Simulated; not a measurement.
Polarisabilities and homonuclear dispersion coefficients (atomic units). Method: scalar-relativistic Kohn-Sham, LDA (Slater exchange, Perdew-Wang correlation), spin-unpolarised, spherical densities, finite nucleus; Fermi nuclear charge, rms radius of each element as measured or else 0.836 A^(1/3) + 0.57 fm; computed with a radial shooting solver on a logarithmic mesh with Libxc functionals. Response by self-consistent Sternheimer equations with the Hartree and adiabatic LDA kernel, the relativistic mass of each level held fixed and spin-orbit coupling left out. For heavy and open-shell atoms this level of theory can miss by tens of per cent. "Uncoupled" leaves out the induced potential. Quadrupole and octupole values are given only where no p, d or f shell is open.

species,configuration,alpha1 (bohr^3),"alpha1, uncoupled",alpha2 (bohr^5),alpha3 (bohr^7),C6,C8,recommended alpha1
Al,[Ne] 3s2 3p1,69.44,100.5,-,-,613.3,-,57.8 +/- 1
As,[Ar] 3d10 4s2 4p3,36.24,52.47,-,-,312.3,-,30 +/- 1
Rf3+,[Rn] 5f14 7s1,14.75,24.22,282.9,637.1,94.74,2771,-
O2+,[He] 2s2 2p2,1.666,2.524,-,-,2.272,-,-
Ar3+,[Ne] 3s2 3p3,3.581,5.945,-,-,9.790,-,-
Db+,[Rn] 5f14 6d2 7s2,39.69,74.33,-,-,423.8,-,-
Ne,[Ne],3.057,3.490,9.689,65.38,7.409,114.9,2.6611 +/- 3e-05
Tb2+,[Xe] 4f9,9.513,23.70,-,-,48.92,-,-
Eu,[Xe] 4f7 6s2,163.7,329.9,-,-,2529,-,184 +/- 20
Ru,[Kr] 4d7 5s1,59.43,104.2,-,-,560.3,-,72 +/- 10

Recommended values: Schwerdtfeger and Nagle, table of static dipole polarisabilities (2023 update), measured or computed.

Beside tabulated values, note that spin-unpolarised runs miss the spin-polarisation part of the exchange energy of open shells.

Cost: 10 timed runs behind this needed 0.2 to 4.3 s of wall time each (median 0.9 s), on one thread (processor not recorded).
